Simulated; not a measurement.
Results of a calculation; reference values are marked as such.
At I, configuration [Xe] 4f14 5d10 6s1.5 6p5.5 (fractional occupations, a model configuration). Level of theory: Dirac Kohn-Sham, PBEsol, spin-unpolarised, spherical densities, finite nucleus; open shells fill j = l - 1/2 first; Fermi nuclear charge, rms radius 5.5391 fm (a radial shooting solver on a logarithmic mesh with Libxc functionals).

X-ray form factor f0, the Fourier transform of the density (f0(0) = 85):

| sin(theta)/lambda (1/angstrom) | f0 (electrons) |
|---|---|
| 0.05 | 83.644 |
| 0.1 | 80.199 |
| 0.15 | 75.871 |
| 0.2 | 71.517 |
| 0.25 | 67.456 |
| 0.3 | 63.711 |
| 0.4 | 56.972 |
| 0.5 | 51.072 |
| 0.6 | 45.988 |
| 0.8 | 37.957 |
| 1 | 31.851 |
| 1.25 | 25.826 |
| 1.5 | 21.278 |
| 2 | 15.939 |

Timing: the calculation behind this took 0.18 s on one thread (processor not recorded).
